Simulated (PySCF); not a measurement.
A species of formula C7H13P has this rotational fingerprint, computed with PBE0/pcSseg-1 in PySCF (dipole) on a GFN2-xTB geometry, gas phase:

* Rotational constants: A = 2215, B = 1865, C = 1865 MHz
* Dipole components: |μa| = 1.54 D, |μb| = 0.00 D, |μc| = 0.00 D
* Inertial defect: -228.14 u·Å²
* κ: -1.00

Question: Which candidate fits, each taken in the one conformer that was computed?
A. `C1CC2CCP1CC2`
B. `[CH2:1]=[CH:2]/[CH:3]=[P:4]/[C:5]([CH3:6])([CH3:7])[CH3:8]` with C1–C2–C3–P4 180°
C. `C#CP(C)C(C)(C)C`
D. `[CH3:1][C:2]1=[C:3]([CH3:4])[P:5]1[CH:6]([CH3:7])[CH3:8]` with C3–P5–C6–C7 102°
E. `[CH3:1][P:2]([CH:3]1[CH2:4][CH2:5]1)[CH:6]1[CH2:7][CH2:8]1` with C1–P2–C3–C4 167°, C1–P2–C6–C7 -97°
F. `[CH3:1]/[CH:2]=[P:3]\[CH:4]1[CH2:5][CH2:6][CH2:7][CH2:8]1` with C2–P3–C4–C5 -169°, P3–C4–C5–C6 -91°, C4–C5–C6–C7 -43°, C5–C6–C7–C8 40°, C6–C7–C8–C4 -22°

Answer: A. It is C1CP2CCC1CC2, a prolate symmetric top, point group C3. The candidates at the same level (rigid rotor, commonest isotopes):

```tsv
SMILES	A (MHz)	B (MHz)	C (MHz)	μa (D)	μb (D)	μc (D)	Δ (u·Å²)	point group	rotor
C#CP(C)C(C)(C)C	2212	1430	1164	0.58	0.02	1.23	-147.68	C1	asymmetric top
C/C=P\C1CCCC1	3290	1092	937.3	0.08	1.56	0.73	-77.22	C1	asymmetric top
CP(C1CC1)C1CC1	2715	1223	926.6	0.00	0.01	1.23	-54.04	Cs	asymmetric top
CC1=C(C)P1C(C)C	2235	1230	925.5	1.12	0.03	1.69	-91.04	near Cs	asymmetric top
C1CP2CCC1CC2	2215	1865	1865	1.54	0.00	0.00	-228.14	C3	prolate symmetric top
C=C/C=P/C(C)(C)C	3513	860.6	815.1	0.29	1.26	0.00	-111.09	Cs	near-prolate asymmetric top
```

`CC1=C(C)P1C(C)C` has C 50 % too low; `C#CP(C)C(C)(C)C` has C 38 % too low; `C/C=P\C1CCCC1` has C 50 % too low; `CP(C1CC1)C1CC1` has C 50 % too low; `C=C/C=P/C(C)(C)C` has A 59 % too high. In the right answer the symmetry axis of this C3 structure is a, so μb and μc vanish by symmetry. No structure here is proved a minimum.

Time and hardware: 6 timed runs behind this (PBE0/pcSseg-1 NMR shielding; inputs of 21 atoms) needed 34 s to 2.2 min of wall time each (median 41 s), on one thread of Arm Neoverse V1 (where recorded). Some hosts were shared with other jobs.
